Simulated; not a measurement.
The numbers below are computed, except where a source is named.
Ionisation ladder of sulfur, from S I to S V. Each ion is in the ground configuration listed by NIST, and IE = E(next ion) - E(this ion). Level of theory: non-relativistic Kohn-Sham, TPSS, spin-unpolarised, spherical densities, point nucleus; meta-GGA in the generalised Kohn-Sham scheme (a radial shooting solver on a logarithmic mesh with Libxc functionals).

| species | configuration | IE, Delta-SCF (eV) | -e(HOMO) (eV) | HOMO | IE, NIST (eV) | kind | error (eV) |
|---|---|---|---|---|---|---|---|
| S I | [Ne] 3s2 3p4 | 11.846 | 7.081 | 3p | 10.360 | exp. | +1.486 |
| S II | [Ne] 3s2 3p3 | 22.347 | 16.870 | 3p | 23.338 | exp. | -0.990 |
| S III | [Ne] 3s2 3p2 | 34.063 | 28.025 | 3p | 34.86 | semi-emp. | -0.797 |
| S IV | [Ne] 3s2 3p1 | 46.736 | 40.261 | 3p | 47.22 | semi-emp. | -0.486 |
| S V | [Ne] 3s2 | 72.910 | 65.828 | 3s | 72.595 | exp. | +0.315 |

Reference values: NIST Atomic Spectra Database (exp. = measured, semi-emp. = semi-empirical, theory = theoretical value adopted there). Errors are taken from the NIST values before rounding. The ionisation energy per charge of the ion left behind rises most, in proportion, at S V ([Ne] 3s2), from 11.684 to 14.582 eV. Against the entries that are not theoretical the mean signed error is +1.4 % and the largest +14.3 %. Spin polarisation and multiplet splitting are left out, so open shells lie too high by an amount that depends on their filling.

Beside tabulated values, note that spin-unpolarised runs miss the spin-polarisation part of the exchange energy of open shells.

Time and hardware: 6 timed runs behind this needed 0.04 to 2.4 s of wall time each (median 0.05 s), on one thread (processor not recorded).
